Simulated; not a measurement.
Input (FCI/STO-3G):

Input:
```yaml
crystal:
  periodic: [false, false, false]
  atoms:
    - {symbol: Mg, position_ang: [-0.00000000, -0.00000000, -1.83056583]}
    - {symbol: Mg, position_ang: [0.00000000, 0.00000000, 1.83056583]}
basis:
  gaussian:
    orbitals: STO-3G
magnetization: {spin_polarized: false}
correlation: {method: fci, electrons: outside_noble_gas}
```

End of the output:

```
integrals: 0.00 GiB planned
273 factors; integrals over basis functions are off by at most 4.0e-8 eV
mean field: 0.04 GiB planned
mean field evaluation 1: about -10721.7596 eV, gradient 7.9e-1 eV
mean field evaluation 2: about -10721.7620 eV, gradient 8.2e-1 eV
mean field evaluation 4: about -10721.7685 eV, gradient 3.4e-4 eV
mean field evaluation 8: about -10721.7685 eV, gradient 2.6e-7 eV
mean field -10721.76852941 eV, -394.0177259802 hartree, gradient 2.9e-7 eV, S^2 0.000000; 0 other end points of the search recorded, 0 dependent functions left out
10 core orbitals not correlated
reference -10721.76852941 eV, -394.0177259802 hartree; 2, 2 occupied and 6, 6 virtual orbitals, 273 factors
configuration interaction: 0.00 GiB planned
state -10723.72891771 eV, -394.0897689214 hartree
Total energy: -10723.72891771 eV, -394.0897689214 hartree
```
